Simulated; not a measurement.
Charge is removed step by step from the 6s level of the nobelium ion No3+, starting from [Rn] 5f13. Method: scalar-relativistic Kohn-Sham, PBE, spin-unpolarised, spherical densities, point nucleus; computed with a radial shooting solver on a logarithmic mesh with Libxc functionals.

removed (e)  E - E(0) (eV)  eigenvalue (eV)  E minus straight line (eV)
0                    0.000          -94.446                       0.000
0.25                24.072          -98.363                      -1.489
0.5                 49.130          -102.33                      -1.993
0.75                75.184          -106.34                      -1.501
1                   102.25          -110.40                       0.000

Removing the whole electron costs 102.25 eV by Delta-SCF, against 94.446 eV from minus the eigenvalue at the starting occupation. Slater's transition state (half an electron removed) gives 102.33 eV. Integrating minus the eigenvalue over the occupation (Janak's theorem) gives 102.36 eV. In this scalar-relativistic scheme the density is built from large components alone, so the theorem holds only approximately. The mean slope of the eigenvalue, de/dn, is 16.0 eV per electron.

Run times: 5 timed runs behind this needed 0.19 to 0.23 s of wall time each (median 0.22 s), on one thread (processor not recorded).
